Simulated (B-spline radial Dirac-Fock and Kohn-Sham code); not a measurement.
# Binding energies of Np⁷⁵⁺

System: neptunium as Np⁷⁵⁺, [Ne] 3s2 3p6; nuclear rms radius 5.7436 fm (A = 237).

Level of theory: ΔSCF Dirac-Fock with Breit, self-energy and vacuum polarisation, finite nucleus, configuration average; a radial finite-basis atomic code. Correlation and solid-state effects are left out. Energies are counted from the vacuum level.

All terms are in eV, carry their sign (relaxation lowers the binding energy) and add up to the binding energy; ⟨r⟩ is the mean radius of the orbital in the initial state.

```
subshell  −ε (Koopmans)  relaxation    Breit      QED  binding energy  ⟨r⟩ (bohr)
       K       126126.2      -41.56  -501.11  -266.63        125316.9       0.013
      L1        28986.9       -9.34   -62.40   -45.37         28869.8       0.055
      L2        28217.1      -12.84   -99.85    -4.12         28100.3       0.045
      L3        24107.3       -9.25   -51.06    -6.31         24040.7       0.055
      M1        11389.2       -1.18   -15.03   -12.12         11360.9       0.137
      M2        11076.0       -1.55   -24.46    -1.65         11048.3       0.128
      M3         9985.2       -1.10   -12.46    -2.13          9969.5       0.143
```

For the deepest level, K (1s), the Breit terms make up -0.400 % of the binding energy, QED -0.213 % and orbital relaxation -0.033 %.

Going to the tabulated ground configuration of the next ion removes an electron from M3 (3p3/2), computed at 9969.5 eV. NIST lists 9970 ± 100 eV as the ionisation energy of this species (theoretical), +0.52 eV from the computed value, within the stated uncertainty.
